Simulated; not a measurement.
The gradient vanishes at this geometry of H4S2Si2 (drawn as [SiH2]1[SiH2]SS1).

```xyz
8

Si     1.1949    -0.1039    -0.0123
Si    -1.1132    -0.4410     0.0717
S     -1.3305     1.7006    -0.1638
S      0.7740     2.0079    -0.2405
H      1.9267    -0.6568    -1.1723
H      1.9744    -0.3898     1.2114
H     -1.7371    -1.1920    -1.0389
H     -1.6893    -0.9250     1.3447
```
Charge 0, spin multiplicity 1.

Problem. Is this stationary point a minimum or a saddle point for frozen-core MP2/def2-TZVP, restricted? Give the evidence from the Hessian.

Solution. First-order saddle, 79i cm⁻¹. Harmonic wavenumbers (cm⁻¹): 79i, 251, 347, 453, 486, 490, 524, 551, 621, 632, 720, 811, 970, 985, 2278, 2283, 2286, 2293. The lowest imaginary mode moves mainly H8, H6, H7, H5, S3. Stepping along it and relaxing lowers the energy by 1.81 kcal/mol: the bonds are kept (that point against this one: another conformation, Si–S–S–Si torsions 33° against 0°), and the point group is then C2 (minimum).
